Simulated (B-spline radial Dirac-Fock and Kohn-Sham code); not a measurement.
**Conversion-electron coefficients: Cf, 200 keV**

Z = 98 (californium), transition energy 200 keV. These are calculated numbers from a radial atomic solver; the model is a Dirac-Hartree-Slater potential of the neutral atom with a Latter tail (no hole, which puts coefficients of high multipoles low close above an edge), finite nucleus with surface currents. Subshells that would emit electrons below 1 keV are left out.

```tsv
subshell	electron energy (keV)	E1	E2	M2	M3	M5
K	65.06	0.0848	0.140	12.8	22.3	51.9
L1	173.99	0.0114	0.0635	4.43	20.1	421
L2	174.89	0.00516	0.475	0.679	4.04	126
L3	180.09	0.00327	0.202	0.615	15.3	1470
M1	193.24	0.00266	0.0185	1.17	5.99	160
M2	193.66	0.00128	0.131	0.198	1.27	46.3
M3	194.88	0.000866	0.0596	0.186	4.94	567
M4	195.52	4.43e-05	0.000963	0.00349	0.0953	18.3
M5	195.75	4.60e-05	0.000413	0.000183	0.0395	49.8
N1	198.19	0.000742	0.00542	0.337	1.77	50.2
N2	198.38	0.000352	0.0370	0.0567	0.369	14.1
N3	198.71	0.000240	0.0170	0.0532	1.44	172
N4	199.01	1.40e-05	0.000311	0.00114	0.0317	6.26
N5	199.07	1.45e-05	0.000130	5.87e-05	0.0131	17.1
N6	199.46	1.16e-07	9.67e-07	6.24e-07	4.27e-05	0.0679
N7	199.48	1.43e-07	1.03e-06	3.64e-07	2.76e-06	0.0546
total		0.111	1.17	20.7	78.8	3250
```

Problem. For a pure M5 transition, what fraction of decays emits a photon?

Solution. 1/(1 + α) = 0.000308 with the total α = 3250; the total includes the outer subshells that are not listed.
